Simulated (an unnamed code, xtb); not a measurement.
One start relaxed at several levels (xtb for GFN2-xTB, else the unnamed code in def2-TZVP; the unnamed code runs restricted): GeCl3(CH3), start shape: square pyramidal with the centre at the apex.

```xyz
8

Ge     0.3084    -0.0181     1.1300
C     -0.0591     0.7850    -0.7306
H      0.1408     1.8563    -0.7105
H      0.5885     0.3088    -1.4668
H     -1.1014     0.6154    -1.0007
Cl    -2.0041    -0.2997     1.0041
Cl     0.1153    -2.2195     1.8781
Cl     2.0115    -1.0282    -0.1035
```
Charge 0, spin multiplicity 1.

The start has about Cs symmetry, which a relaxation tends to keep; saddle points are then followed down their imaginary modes, and whether a run stops on one can hang on numerical noise. Bonds are judged by distance (1.2 times the sum of covalent radii, 1.32 for bridging hydrogen, 1.5 where pieces are held stiffly; atoms across a flat four-ring of two O, N, S or halogen bridges, and doubly bridged s-block atoms, are not joined).

| level | first stationary point | lowering from it (kcal/mol) | final structure | point group | Cl–Ge bonds (Å) | C–Ge bonds (Å) | C–H bonds (Å) | lowest mode (cm⁻¹) | rough cost (core-s, shared machine) |
|---|---|---|---|---|---|---|---|---|---|
| GFN2-xTB | minimum | 0.0 | same bonds, tetrahedral | C3v | 2.130 | 2.002 | 1.085 | 79 | - |
| PBE | first-order saddle, 118i cm⁻¹ | 0.8 | same bonds, tetrahedral | C3v | 2.160 | 1.946 | 1.097 | 115 | 700 |
| PBE0 | first-order saddle, 124i cm⁻¹ | 0.9 | same bonds, tetrahedral | C3v | 2.137 | 1.927 | 1.090 | 127 | 2000 |
